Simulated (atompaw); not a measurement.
# PBEsol PAW (atompaw) dataset for carbon (C), scalar-relativistic all-electron reference.

The input file (atompaw 4.2.0.5):

```
C 6
GGA-PBESOL scalarrelativistic loggrid 1500 logderivrange -3 5 201
2 2 0 0 0 0
2 1 2
0 0 0
c
v
v
2
2.50 1.80 2.20 1.45
y
2.25
n
y
1.85
n
y
0.35
n
custom rrkj gramschmidtortho sinc
bessel
0.95
0.95
2.50
2.50
2.50
PWSCFOUT
UPFDX 0.0125d0 UPFXMIN -7.d0 UPFZMESH 6.d0
END
```

Command:

```bash
atompaw < C.input > C.log
```

Output (summary file):

```
[... start of the log left out ...]
 Total energy
   Total                    :      -75.18672100924651
   Valence                  :      -17.40757261659612

 PAW parameters:
       lmax =            2
         rc =    2.5141593142894112
        irc =         1032
   rc_shape =    1.8023473499308509
    rc_vloc =    2.2007686153889439
    rc_core =    1.4543348946620505
   Vloc: truncated form - Vps(r)=A.sin(qr)/r for r<rc
   Projector type: RRKJ pseudization + Gram-Schmidt ortho.
   Sinc^2 compensation charge shape zeroed at   1.8023E+00

 Number of basis functions     5
 No.   n  nodes  l      Energy         Cp coeff         Occ
  1    2    1    0   -0.1003131E+01  0.1000000E+01  0.2000000E+01
  2  999    2    0    0.2250000E+01  0.1021635E+00  0.0000000E+00
  3    2    0    1   -0.3846612E+00  0.1000000E+01  0.2000000E+01
  4  999    1    1    0.1850000E+01  0.6667928E+00  0.0000000E+00
  5  999    0    2    0.3500000E+00  0.1000000E+01  0.0000000E+00

 Eigenvalues of overlap operator (in the basis of projectors):
    1       -7.78918295E+02
    2        1.40616453E+00
    3        1.48583360E+00
    4        1.10347199E+01
    5        3.08368305E+01

The overlap operator has at least one negative eigenvalue!
It might be not positive definite...
Program is stopping.
This probably means that your projectors are too similar
or that your PAW basis is incomplete.
Advice: try to change your input parameters (f.i. : reference energies).
```

The run stopped because the overlap operator built from these waves and projectors is not positive definite.

The run took about 0.95 s on one core of a shared server CPU.
